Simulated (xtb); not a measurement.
The xtb input:
```
$ xtb mol.xyz --gfn 2 --chrg 1 --gbsa toluene --json

# file mol.xyz
7

C     -0.03747748     1.18530286    -0.11525700
S     -0.02095352    -0.61772925     0.15157957
H      1.25160297    -0.85395482    -0.24996242
H     -1.06827047     1.52354437    -0.03438541
H      0.54627907     1.64404919     0.67989192
H      0.37245221     1.44603148    -1.08584758
H     -0.54194256    -0.98781933    -1.04342765
```

Problem. What does this run give for the HOMO-LUMO gap, total energy, partial charges in atom order?

Solution. 
| Property | Result |
|---|---|
| HOMO-LUMO gap | 6.49 eV |
| total energy | -7.5366 Eh |
| partial charges in atom order | C1 -0.13, S2 0.27, H3 0.23, H4 0.13, H5 0.13, H6 0.13, H7 0.23 |
